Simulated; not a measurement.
Someone proposes this structure and relaxes it. [Cl4HSi2]+ (intended: bonds 4 Cl–Si, 1 H–Si, 1 Si–Si), all coordinates scaled by 0.88.

```xyz
7

Cl     1.8686    -1.7058    -0.1220
Si     1.1315    -0.1540     0.0521
Cl     2.2130     1.1472     0.3948
Si    -0.9747     0.0869    -0.1303
Cl    -1.7119    -0.6714     1.2616
Cl    -1.2745     1.8091    -0.2240
H     -1.2521    -0.5120    -1.2321
```
Charge +1, spin multiplicity 1.

Problem. Does this structure survive relaxation with PBE0/def2-TZVP, restricted as run, and what comes out?

Solution. After 25 energy evaluations the energy has fallen by 542.6 kJ/mol and the intended bonds are there. The end point (C1): very flat minimum (lowest mode 6 cm⁻¹; its symmetry is not resolved).

Final geometry:
Bonds (Å): Cl1–Si2 1.974, Si2–Cl3 1.972, Si2–Si4 2.399, Si4–Cl5 2.009, Si4–Cl6 2.002, Si4–H7 1.471; angles (°): Cl1–Si2–Cl3 115.4, Cl1–Si2–Si4 123.5, Cl3–Si2–Si4 121.0, Si2–Si4–Cl5 100.8, Si2–Si4–Cl6 104.3, Si2–Si4–H7 107.1, Cl5–Si4–Cl6 115.0, Cl5–Si4–H7 113.7, Cl6–Si4–H7 114.2.

Bonds are judged by distance (1.2 times the sum of covalent radii, 1.32 for bridging hydrogen, 1.5 where pieces are held stiffly; atoms across a flat four-ring of two O, N, S or halogen bridges, and doubly bridged s-block atoms, are not joined).

The first relaxation and Hessian took very roughly 13 core-minutes.
